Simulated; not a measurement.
One change: `[F][GeH]1[CH2][O]1` becomes `C[C@H]1[O][Ge@@H]1[F]`.

PBE0-D4/def2-TZVP geometries, multiplicity 1.

Scalar relativity is left out up to krypton.

```
                                        property  `[F][GeH]1[CH2][O]1`
           HOMO energy (ωB97M-V/def2-TZVPP) / eV                 -9.83
size of the dipole moment (B3LYP/def2-TZVPP) / D                  2.72
  size of the dipole moment (PBE/def2-TZVPP) / D                  2.48
              HOMO energy (PBE0/def2-TZVPP) / eV                 -7.63
             HOMO–LUMO gap (PBE/def2-TZVPP) / eV                  4.54
              LUMO energy (PBE0/def2-TZVPP) / eV                 -0.95
```

**Question.** Give the same properties after the change, and the shifts. (Estimate.)

**Answer.** The calculation gave: 
| property | `C[C@H]1[O][Ge@@H]1[F]` | shift |
| --- | --- | --- |
| HOMO energy (ωB97M-V/def2-TZVPP) / eV | -9.48 | 0.35 |
| size of the dipole moment (B3LYP/def2-TZVPP) / D | 2.97 | 0.25 |
| size of the dipole moment (PBE/def2-TZVPP) / D | 2.77 | 0.29 |
| HOMO energy (PBE0/def2-TZVPP) / eV | -7.31 | 0.32 |
| HOMO–LUMO gap (PBE/def2-TZVPP) / eV | 4.26 | -0.28 |
| LUMO energy (PBE0/def2-TZVPP) / eV | -0.98 | -0.03 |

Dipoles are sizes alone; their direction can turn.

B3LYP here is the variant with VWN-RPA as its local correlation; programs differ in this.

Positive LUMOs are unbound, so they and the gaps depend on the basis.

Wall times of runs on species here (7 to 10 atoms): PBE0-D4/def2-TZVPP single point (2 runs), 3.1 s each on 2 to 4 threads; B97M-V/def2-TZVPP single point, 9.5 s on 2 threads; PBE0-D4/def2-TZVP relaxation (2 runs), 31 to 32 s each on 2 to 4 threads; PBE0-D4/def2-TZVP vibrational analysis, 1.8 min on 2 threads. The processor was Arm Neoverse V1. The hosts were shared with other jobs. The program was a development build.
